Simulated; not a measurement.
Stepwise reaction of `C[SiH](C)I` with hydrogen chloride, as a gas-phase model of exchange steps in deposition or etching. ΔE in kJ/mol; ΔG adds harmonic PBE0-D4 terms to CCSD(T)/CBS, at 1 bar.

Program: an electronic-structure code. Geometries: PBE0-D4/def2-TZVP. ΔE: electronic, gas phase. CCSD(T)/CBS is the MP2 limit (def2-TZVPP, def2-QZVPP) plus CCSD(T) − MP2 in def2-TZVPP, frozen cores. This one scheme is used for every species. DFT in def2-TZVPP. B3LYP here is the variant with VWN-RPA as its local correlation; programs differ in this. def2 core potentials past Kr. For I outer-core shells are correlated without core-valence functions, which leaves a few kJ/mol of doubt a bond.

```tsv
step	reaction	PBE-D4	B3LYP-D4	ωB97M-V	CCSD(T)/CBS	ΔG(400 K)
1	`C[SiH](C)I` + HCl → `C[SiH](Cl)I` + CH₄	-98.8	-102.1	-99.4	-98.5	-88.8
2	`C[SiH](Cl)I` + HCl → `Cl[SiH](Cl)I` + CH₄	-87.4	-89.8	-87.1	-86.4	-76.7
```

Question: By hand: ΔE of the 2 steps together at CCSD(T)/CBS.

Answer: (-98.5) + (-86.4) = -184.9 kJ/mol, or -92.5 kJ/mol a step.

In ΔE each step is higher than the one before. All are downhill at CCSD(T)/CBS. ΔG lies between -88.8 and -76.7 kJ/mol a step. PBE-D4 differs from CCSD(T)/CBS by -1.0 to -0.3 kJ/mol a step. Isolated molecules leave out the surface, adducts and barriers. Largest T1 diagnostic: 0.008.

Wall-clock times of runs on species here (2 to 11 atoms): PBE-D4/def2-TZVPP single point (5 runs), 0.25 to 3 s each; PBE0-D4/def2-TZVP vibrational analysis (5 runs), 1.5 s to 2.9 min each. They ran on 2 to 4 threads of Arm Neoverse V2 (where recorded). Some hosts were shared, so the times are rough. The program was a development build.
